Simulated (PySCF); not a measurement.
Calculation: PBE-D3(BJ)/def2-TZVP // r2SCAN-D4/def2-SVP run with PySCF 2.14.0. Isolated molecules, 0 K electronic values unless said otherwise. One relaxed conformer stands for a flexible species; it need not be the lowest. 

Reference species: [Hf(OCH3)3(Cl)] (neutral, multiplicity 1).

```
Quantity                                 Value
-------------------------------------  -------
charge on the central atom (Mulliken)   1.23 e
HOMO–LUMO gap                          5.76 eV
```

Changed species: [Hf(OCH3)3(F)] (Y = F; the reference has Y = Cl).

Q: What does the change do to the charge on the central atom (Mulliken) and HOMO–LUMO gap?

A: the charge on the central atom (Mulliken) goes up by 0.10 e, to 1.33 e; the HOMO–LUMO gap decreases by 0.15 eV, to 5.61 eV.
